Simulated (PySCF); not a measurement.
**EPR parameters of [C6H3NS]-**

Compound: C6H3NS (charge -1 and doublet state).
Structure used (GFN2-xTB), in Å, numbered top down from 1:
```
atom  x, y, z in Å
C1    -3.092    1.052    0.548
C2    -2.261    0.178    0.529
C3    -1.353   -0.887    0.515
S4    -1.951   -2.487    0.672
C5    -0.017   -0.623    0.377
C6     1.198   -0.489    0.258
C7     2.543   -0.198    0.117
N8     3.101    0.962   -0.009
H9    -3.805    1.823    0.563
H10    3.229   -1.048    0.111
H11    2.412    1.718    0.003
```

The hyperfine couplings belong to this conformer and change with its torsions.

As a line formula: `[H]/N=C\C#C[C]([S-])C#C` [radical] (charge -1).

Computed with UKS B3LYP, pcH-1 on C H N S, non-relativistic, mean-field spin-orbit, GIAO (PySCF 2.14.0). Whether the extra electron is bound in the gas phase wasn't checked; a finite basis holds it in any case. Couplings are sensitive to structure, and on GFN2-xTB geometries they can be far from those on DFT ones, by a factor of two or more for some ions and for spin on atoms past the first row. The SCF solution wasn't tested for stability.

- g1, g2, g3: 2.00196, 2.01290, 2.02902
- g_iso: 2.01463
- Form of g: rhombic: the two nearest values differ by 40 % of g3 − g1
- ⟨S²⟩: 0.7634 (exact 0.7500)
- α and β electrons: 32, 31
- HOMO–LUMO gap, α and β orbitals: 3.38, 2.74 eV

Hyperfine couplings atom by atom, in mT; T1 to T3 are the principal values of the dipolar part (MHz turned into mT with g_iso):

```tsv
atom	isotope	a_iso	of which spin–orbit	T1	T2	T3	Mulliken spin population
C1	13C	0.40	0.00	-0.41	-0.33	0.74	0.16
C2	13C	-0.83	0.00	-0.22	-0.01	0.23	-0.07
C3	13C	0.65	0.02	-0.84	-0.78	1.62	0.20
S4	33S	0.31	0.05	-1.44	-1.36	2.81	0.44
C5	13C	-0.85	0.00	-0.15	-0.07	0.22	-0.06
C6	13C	0.47	0.00	-0.51	-0.42	0.93	0.19
C7	13C	-0.50	0.00	-0.15	0.03	0.13	-0.04
N8	14N	0.26	0.00	-0.33	-0.33	0.66	0.20
H9	1H	-0.41	0.00	-0.21	-0.01	0.21	-0.01
H10	1H	0.03	0.00	-0.08	0.00	0.08	0.00
H11	1H	-0.45	0.00	-0.33	-0.10	0.43	-0.01
```

Largest spin populations (Mulliken): S4 (+0.44), C3 (+0.20), N8 (+0.20) and C6 (+0.19). Five atoms exceed +0.15. The positive populations add up to 1.19 and the negative ones to -0.19, together 2S = 1.

C3, the radical centre as drawn in `[H]/N=C\C#C[C]([S-])C#C`, holds a spin population of +0.20 out of 1.

Axes: g1 is normal to the molecular plane and g3 points within 1° of the C3–S4 bond.

Under fast tumbling the dipolar parts average out, and these isotropic splittings remain: 1 × 1H (H11, I = 1/2, 2 lines) with 0.45 mT, 1 × 1H (H9, I = 1/2, 2 lines) with 0.41 mT, 1 × 14N (N8, I = 1, 3 lines) with 0.26 mT and 1 × 1H (H10, I = 1/2, 2 lines) with 0.03 mT.

The 33S coupling of S4 (8.6 MHz) shows only in satellite lines or after enrichment, since that isotope makes up about 0.76 % of natural sulfur.

The 13C coupling of C5 (-23.9 MHz) shows only in satellite lines or after enrichment, since that isotope makes up about 1.07 % of natural carbon.

Examples of negative spin density at the nucleus (bohr⁻³): C5 (-0.0212), C2 (-0.0208) and C7 (-0.0127).

Time and hardware: the PySCF run behind this (11 atoms in its input) needed 61 s (wall time) on one thread of Arm Neoverse V1, with a peak memory of 0.81 GiB. The host was shared with other jobs.
